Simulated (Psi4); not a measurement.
CAuO, charge +1, singlet, at a GFN2-xTB geometry (such geometries of metal compounds can be far from the true shape) (the multiplicity is a formal guess) (core potentials on Au).

Input for Psi4:
```
memory 2 GB

molecule {
1 1
Au   -0.00000000   -0.00000000   -0.37575670
O     0.00000000    0.00000000    2.59477289
C     0.00000000    0.00000000    1.48776598
}

set {
  basis def2-svp
}

energy('b3lyp')
print_variables()
```

**Question.** Give the number of basis functions at the level Psi4 with B3LYP/def2-SVP.

**Answer.** 60

**Question.** Give the total energy at the level B3LYP/def2-SVP.

**Answer.** -248.708792 Ha

**Question.** What nuclear repulsion energy does B3LYP/def2-SVP give?

**Answer.** 82.3950 Eh
